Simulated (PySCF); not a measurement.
Identify the compound

An unknown has the formula C3H8N2Si. Its calculated NMR data are:

1H NMR (400 MHz, computed): δ 8.06 (t, 1H), 5.50 (s, 1H), 0.93 (m, 2H), 0.42 (br s, 4H).

13C{1H} NMR (computed): δ 136.7 (CH), 127.3 (C), 6.4 (CH2).

[PySCF 2.14: geometry from GFN2-xTB; PBE0/pcSseg-1 with gauge-including orbitals; no relativistic terms; a single conformation; no solvent model; rapidly exchanging positions averaged]

Referencing at the same level of theory: TMS for 1H and 13C.

Choose the structure that fits.
A. C=C/C=N\[SiH2]N
B. N[SiH](N)C1=CC1
C. [H]/N=C/[C@@H]1C[SiH2]N1

## Answers

B. 

Rings plus π bonds: 2 (1 ring in the answer). 3 carbon signals for 3 carbons: no two carbons are equivalent. Carbon types of the structure: 1 × C, 1 × CH, 1 × CH2, leaving 5 H on heteroatoms. δC 136.7: alkene CH; the olefinic region. δC 127.3: fully substituted alkene carbon; the olefinic region. δC 6.4: three-membered-ring carbon; carbons of three-membered rings are unusually shielded. δH 0.93: hydrogen on a three-membered-ring carbon; cyclopropane-type protons are shielded by the ring. δH 0.42: hydrogen on a nitrogen bonded to Si; exchangeable; this is the value without hydrogen bonding to other molecules.

The others: [H]/N=C/[C@@H]1C[SiH2]N1 would give 6 signals for carbon-bound and other non-exchanging H, not 3; C=C/C=N\[SiH2]N would give 5 signals for carbon-bound and other non-exchanging H, not 3.

Exchangeable OH/NH protons stand at their gas-phase positions; hydrogen bonding in a real sample shifts them, mostly to higher δ. Shifts are as computed. Against solution values, carbons near 30 ppm lie about +3 ppm off and those near 130 ppm about +5 ppm. Of 1309 compounds with measured shifts, 239 miss one by over three times the rms of a fit or turn the order of signals round; such compounds aren't used in these exercises. No couplings were computed; multiplicities are counted from neighbouring protons, with m where these are inequivalent, close in shift, in a saturated or five-membered ring or joined by F or P, and br s for small geminal =CH2 splittings.

Time and hardware: 3 timed runs behind this (PBE0/pcSseg-1 NMR shielding; inputs of 14 atoms) took 29 to 39 s of wall time each, on one thread of Arm Neoverse N1. The hosts were shared with other jobs.
